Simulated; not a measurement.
Kinetic energies: the exact non-interacting value of the Kohn-Sham orbitals and orbital-free approximations, in hartree. Species: Cd2+ [Kr] 4d10; Tc+ [Kr] 4d5 5s1; Li [He] 2s1; K18+ 1s1; Se+ [Ar] 3d10 4s2 4p3. Method: non-relativistic Kohn-Sham, exchange-only PBE, spin-polarised, spherical densities, point nucleus; computed with a radial shooting solver on a logarithmic mesh with Libxc functionals. Every spin shell is full or empty, so the densities are truly spherical. Functionals are evaluated on that one density, not self-consistently.

| functional | Cd2+ | Tc+ | Li | K18+ | Se+ |
|---|---|---|---|---|---|
| exact | 5463.64 | 4204.05 | 7.41138 | 180.376 | 2399.25 |
| Thomas-Fermi | 5171.2 | 3971.6 | 6.6442 | 165.49 | 2254.9 |
| von Weizsacker | 2301.5 | 1837.6 | 7.2093 | 180.38 | 1134.6 |
| TF + vW | 7472.7 | 5809.2 | 13.854 | 345.87 | 3389.5 |
| TF + vW/5 | 5631.5 | 4339.1 | 8.0861 | 201.56 | 2481.8 |
| LC94 | 5467.7 | 4207.4 | 7.4296 | 184.60 | 2399.2 |
| APBEK | 5470.8 | 4210.1 | 7.4264 | 184.31 | 2401.2 |
| revAPBEK | 5480.8 | 4218.3 | 7.4902 | 185.92 | 2406.5 |
| Perdew 92 | 5427.4 | 4176.1 | 7.4468 | 185.57 | 2381.2 |
| Thakkar | 5433.6 | 4182.8 | 7.4496 | 184.95 | 2387.3 |
| Pearson | 5413.0 | 4163.9 | 7.1027 | 176.34 | 2372.1 |
| LKT | 6529.2 | 5060.3 | 11.672 | 293.56 | 2933.8 |
| PG1 | 6301.5 | 4878.6 | 11.113 | 280.38 | 2821.9 |
| DePristo-Kress | 5459.2 | 4201.6 | 7.3840 | 185.88 | 2396.7 |

Timing: 5 timed runs behind this took 0.07 to 0.28 s of wall time each (median 0.26 s), on one thread (processor not recorded).
